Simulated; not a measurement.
Spin polarisation of the 5f7 shell in Am2+. Start: [Rn] 5f(up 3.5, down 3.5); electrons of 5f are moved from spin down to spin up, other shells keep equal spins. All-electron calculation, scalar-relativistic Kohn-Sham, LDA (Slater exchange, Perdew-Wang correlation), spin-polarised, spherical densities, finite nucleus; Fermi nuclear charge, rms radius of each element as measured or else 0.836 A^(1/3) + 0.57 fm. Program: a radial shooting solver on a logarithmic mesh with Libxc functionals.

moment (Bohr magnetons)  E - E(0) (eV)  e(5f up) (eV)  e(5f down) (eV)  6p down minus up (eV)  6s down minus up (eV)  5d down minus up (eV)
0                                0.000        -16.304          -16.304                  0.000                  0.000                  0.000
1                               -0.124        -16.541          -16.046                  0.374                  0.494                  0.510
2                               -0.495        -16.756          -15.766                  0.749                  0.989                  1.020
3                               -1.114        -16.949          -15.463                  1.126                  1.486                  1.530
4                               -1.981        -17.120          -15.138                  1.505                  1.984                  2.039
5                               -3.096        -17.267          -14.789                  1.886                  2.485                  2.547
6                               -4.460        -17.389          -14.416                  2.272                  2.989                  3.054
7                               -6.071        -17.485          -14.015                  2.661                  3.497                  3.559

At moment 7 the spin-polarisation energy is -6.071 eV and the 5f exchange splitting 3.470 eV, that is 0.496 eV per Bohr magneton; E = -I m^2/4 would give I = 0.496 eV.

Time and hardware: 8 timed runs behind this needed 0.32 to 0.33 s of wall time each (median 0.33 s), on one thread (processor not recorded).
